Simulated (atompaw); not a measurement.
**S (Z = 16): variants of one PAW (atompaw) potential**

Base potential:

atompaw 4.2.0.5 input, output lines left out:

```
S 16
LDA-PW loggrid 1500 logderivrange -4 5 226
3 3 0 0 0 0
3 1 3.5
0 0 0
c
c
v
c
v
2
1.60 1.50 1.35 1.20
y
-1.25
n
y
1.85
n
y
-0.1
y
0.9
n
custom rrkj gramschmidtortho sinc
bessel
0.65
0.65
1.60
1.60
1.60
1.60
```

Cutoffs, loose and tight: the cutoffs (Ry, on a coarse ladder) from which the occupation-weighted sum of valence levels, in a spherical-Bessel basis at the reference potential, stays within 10 and 1 mRy of its value at 400 Ry. They see the waves, projectors and local potential, not the compensation charge or the core. A dash means not determined.

A true bound ghost makes a file unfit for plane-wave use even where its test errors are small: the radial tests pick states by their node count and pass the ghost by.

| change | outcome | cutoff, loose | cutoff, tight | bound ghosts |
| --- | --- | --- | --- | --- |
| base | generated | 120 Ry | 180 Ry | s |
| removed wave 3d channel at 0.9 Ry: rc 1.60 bohr | generated | 120 Ry | 180 Ry | s |
| augmentation sinc compensation charge, radius 1.50 bohr; PAW radius 1.60 bohr; waves and projectors: modrrkj vanderbiltortho | generated | 80 Ry | 100 Ry | s |
| core correction smooth core density matched at 1.48 bohr | generated | 120 Ry | 180 Ry | s |
| wave 3s channel at -1.25 Ry: rc 0.65 bohr becomes 3s channel at -1.25 Ry: rc 1.34 bohr | failed: atompaw: The overlap operator has at least one negative eigenvalue! | – | – | – |
| wave 3s channel at -1.25 Ry: rc 0.65 bohr becomes 3s channel at -1.28 Ry: rc 0.65 bohr | generated | 120 Ry | 180 Ry | s |
| wave 3p (bound): rc 1.60 bohr becomes 3p (bound): rc 1.40 bohr | generated | 120 Ry | 180 Ry | s |
| augmentation gaussian compensation charge, radius 1.50 bohr; PAW radius 1.60 bohr; waves and projectors: custom rrkj gramschmidtortho | generated | 120 Ry | 180 Ry | s |
| local potential bessel scheme, radius 1.58 bohr | generated | 120 Ry | 180 Ry | s |

(1) What comes out with this change to the base: all radii scaled by about 1.09 (s 0.70, p 1.74, d 1.74 bohr); local potential bessel scheme, radius 1.46 bohr; augmentation sinc compensation charge, radius 1.62 bohr; PAW radius 1.74 bohr; waves and projectors: custom rrkj gramschmidtortho; core correction smooth core density matched at 1.30 bohr?

(2) What comes out with this change to the base: augmentation sinc compensation charge, radius 1.50 bohr; PAW radius 1.60 bohr; waves and projectors: custom polynom vanderbiltortho?

(3) What comes out with this change to the base: local potential troulliermartins scheme with l = 3 at 0 Ry, radius 1.35 bohr?

Results:

(1) outcome: generated; cutoff, loose: 140 Ry; cutoff, tight: 180 Ry; bound ghosts: s.

(2) outcome: generated; cutoff, loose: 80 Ry; cutoff, tight: 110 Ry; bound ghosts: s.

(3) outcome: generated; cutoff, loose: 110 Ry; cutoff, tight: 180 Ry; bound ghosts: s.

Run times: 12 timed runs behind this (1 unconverged or failed) lasted 0.19 to 0.57 s of wall time each (median 0.51 s), on one thread (processor not recorded).
